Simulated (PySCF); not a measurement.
# Simulated characterisation data

[PySCF: shieldings: GIAO PBE0/pcSseg-1; geometry: GFN2-xTB; a single conformation; fast rotation and ring inversion assumed for equivalent nuclei; non-relativistic; gas phase]

δ = σ(ref) − σ, references computed at the same level: ¹H, ¹³C vs TMS. Splittings of carbon signals by F and P are missing where no couplings were computed. Where no couplings were computed, multiplicities follow the n + 1 count of equivalent neighbours, and m marks all less simple cases (inequivalent or close neighbours, rings, F or P nearby). Shifts are as computed. Against solution values, carbons near 30 ppm lie about +3 ppm off and those near 130 ppm about +5 ppm. Of 1211 compounds with measured shifts, 218 miss one by over three times the rms of a fit or turn the order of signals round; such compounds aren't used in these exercises.

Compound 1 (C5H8F3P). ¹H NMR (600 MHz, computed): δ 9.02 (m, 1H), 3.69 (m, 1H), 1.17 (d, 6H). ¹³C{¹H} NMR (computed): δ 222.4 (CH), 140.2 (C), 41.7 (CH), 26.2 (CH3). Structure: `C(/P=C\C(C)C)(F)(F)F`.

Compound 2 (C7H14N2). ¹H NMR (600 MHz, computed): δ 6.12 (d, 1H), 3.17 (m, 1H), 3.04 (m, 1H), 3.00 (m, 1H), 2.99 (s, 3H), 1.47 (m, 1H), 1.03 (d, 3H), 0.94 (d, 3H). ¹³C{¹H} NMR (computed): δ 136.0, 61.3, 57.3, 42.4, 37.3, 24.1, 17.3. Structure: SMILES C1=NN(C)C[C@H]1C(C)C.

Compound 3 (C7H10F3P). ¹H NMR (600 MHz, computed): δ 1.69 (m, 3H), 1.03 (m, 1H), 0.98 (m, 1H), 0.84 (m, 1H), 0.74 (m, 1H), 0.66 (m, 1H), 0.10 (m, 2H). ¹³C{¹H} NMR (computed): δ 170.9 (C), 144.7 (C), 15.9 (CH3), 7.4 (CH), 4.0 (CH2), 3.7 (CH2), -1.9 (CH2). Structure: SMILES C=[P@@](C)(C(F)=C(F)F)C1CC1.

Compound 4 (C6H13NSi). ¹H NMR (600 MHz, computed): δ 6.40 (m, 1H), 6.27 (m, 1H), 5.79 (m, 1H), 3.22 (m, 1H), 2.33 (s, 6H), 1.95 (m, 1H), 1.08 (m, 1H), 0.82 (m, 1H). ¹³C{¹H} NMR (computed): δ 140.2 (CH2), 137.6 (CH), 52.1 (CH), 48.7 (CH3), 12.3 (CH2). Structure: SMILES C=C[Si@@H]1C[C@H]1N(C)C.

Cost: 4 timed runs behind this (PBE0/pcSseg-1 NMR shielding; inputs of 17 to 23 atoms) took 33 to 59 s of wall time each, on one thread of various AMD EPYC and Arm Neoverse processors. The hosts were shared with other jobs, which can slow a run.
